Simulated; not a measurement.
Input:

Input:
```yaml
crystal:
  periodic: [false, false, false]
  atoms:
    - {symbol: Ge, position_ang: [0.00474138, -0.00523011, 0.31730898]}
    - {symbol: F, position_ang: [0.69536119, 1.27057939, -0.55383190]}
    - {symbol: F, position_ang: [-0.71221944, -1.25198345, -0.57437779]}
basis:
  gaussian:
    orbitals: def2-TZVPD
hamiltonian:
  xc: {name: r2SCANh}
total_charge: 1
magnetization: {spin_polarized: true, initial_magnetization: 1}
output: {forces: true}
```

Problem. Which total energy does the run end on?

Solution. -2276.33761 Eh (r2SCANh/def2-TZVPD). The basis has 134 functions.
